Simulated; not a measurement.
Species: the francium ion Fr4+. Configuration: [Xe] 4f14 5d9.75 6s2 6p3 6d0.25 (fractional occupations, a model configuration). Method: scalar-relativistic Kohn-Sham, BLYP, spin-polarised, spherical densities, finite nucleus; open shells are filled with parallel spins first (spin-orbit coupling, left out, can overturn this in heavy ions); Fermi nuclear charge, rms radius 5.6951 fm; computed with a radial shooting solver on a logarithmic mesh with Libxc functionals.

Normalised radial functions P(r) = r R(r), r in bohr:

| r | 5d up | 6s down |
|---|---|---|
| 0.00124 | 0.0000 | 0.0612 |
| 0.001956 | 0.0001 | 0.0806 |
| 0.003087 | 0.0004 | 0.1007 |
| 0.004909 | 0.0012 | 0.1153 |
| 0.007746 | 0.0040 | 0.1100 |
| 0.01222 | 0.0128 | 0.0652 |
| 0.01944 | 0.0393 | -0.0342 |
| 0.03067 | 0.1063 | -0.1495 |
| 0.04838 | 0.2405 | -0.1548 |
| 0.07695 | 0.4018 | 0.0686 |
| 0.1214 | 0.3408 | 0.2486 |
| 0.1915 | -0.1841 | -0.0868 |
| 0.3046 | -0.6119 | -0.3191 |
| 0.4806 | 0.0562 | 0.3339 |
| 0.7583 | 1.0390 | 0.3107 |
| 1.206 | 0.9235 | -0.7336 |
| 1.903 | 0.2956 | -0.8036 |
| 3.002 | 0.0291 | -0.2213 |
| 4.775 | 0.0005 | -0.0121 |
| 7.534 | 0.0000 | -0.0001 |

5d up: eigenvalue -99.696 eV, 2 radial nodes at r = 0.169, 0.470 bohr, <r> = 1.03 bohr, 90 % of the charge inside 1.51 bohr. 6s down: eigenvalue -65.667 eV, 5 radial nodes at r = 0.0170, 0.0690, 0.177, 0.394, 0.876 bohr, <r> = 1.67 bohr, 90 % of the charge inside 2.36 bohr.

The calculation behind this took 0.44 s on one thread (processor not recorded).
